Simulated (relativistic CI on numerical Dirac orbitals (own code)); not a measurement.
**Am¹⁰⁺: q coefficients**

Method of calculation: Dirac-Coulomb-Breit CI, KLI orbitals optimised for each configuration, derivatives by finite differences, unscaled Slater integrals, QED left out (own radial code, finite nucleus).

CI space (outside the closed core [Xe] 4f14 5d10 6s2): 5f3 6p2, 5f 6p3 6d, 5f 6p3 7s. The list is cut by size and lacks configurations that can hold low levels.

With x = (α/α₀)² − 1 an excitation energy changes as ω = ω₀ + qx; K = 2q/ω₀ is the relative enhancement. Terms are leading LS components, so labels can repeat.

Lowest level 5f3 6p2 4I°_9/2.

```tsv
Level	ω₀ (cm⁻¹)	q (cm⁻¹)
5f3 6p2 4I°_11/2	12133.7	10220
5f3 6p2 4F°_3/2	16338.1	636.1
5f3 6p2 4I°_13/2	22170.0	15240
5f3 6p2 4G°_5/2	23529.3	4672
5f3 6p2 2G°_9/2	23582.0	7741
5f3 6p2 4G°_5/2	27472.7	9498
5f3 6p2 6P°_3/2	27892.5	9744
5f3 6p2 2G°_7/2	28740.3	10100
5f3 6p2 4I°_15/2	30339.7	17090
5f3 6p2 4G°_7/2	32930.7	12500
5f3 6p2 2K°_13/2	38092.2	14290
5f3 6p2 4F°_9/2	38128.6	17870
5f3 6p2 4G°_11/2	39113.6	14890
5f3 6p2 4F°_3/2	40212.2	12650
5f3 6p2 4D°_1/2	40468.1	10800
5f3 6p2 4D°_5/2	42475.6	9261
5f3 6p2 4G°_9/2	42929.8	18880
5f3 6p2 2G°_7/2	43288.0	19460
5f3 6p2 2L°_15/2	44671.1	17060
5f3 6p2 2H°_11/2	47999.7	14970
5f3 6p2 2D°_3/2	48129.1	16520
5f3 6p2 2D°_5/2	51391.1	19290
5f3 6p2 4G°_11/2	53409.0	21980
```

At this charge energies of transitions that change n are usually good to better than 1 %, and those within a shell (Δn = 0) to a few per cent. Terms inside the open d or f shell come out too wide with unscaled integrals, by 10 to 20 % near the neutral atom and by less at high charge. Levels and lines within the n = 5 or 6 shells can be off by up to 10 % or somewhat more, and those that change n by about 2 %, since core polarisation is missing.

(1) Which transition from the lowest level has the largest |K|?

## Answers

(1) 5f3 6p2 4I°_11/2 at 12133.7 cm⁻¹, K = 1.69.
